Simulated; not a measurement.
P I, 15 electrons, occupied as [Ne] 3s2 3p3. All-electron calculation, non-relativistic Kohn-Sham, PW91, spin-polarised, spherical densities, point nucleus; open shells are filled with parallel spins first. Program: a radial shooting solver on a logarithmic mesh with Libxc functionals.

X-ray form factor f0, the Fourier transform of the density (f0(0) = 15):

sin(theta)/lambda (1/angstrom),f0 (electrons)
0.05,14.471
0.1,13.176
0.15,11.678
0.2,10.364
0.25,9.350
0.3,8.596
0.4,7.524
0.5,6.649
0.6,5.806
0.8,4.269
1,3.116
1.25,2.225
1.5,1.748
2,1.330

Timing: the run behind this took 0.09 s of wall time on one thread (processor not recorded).
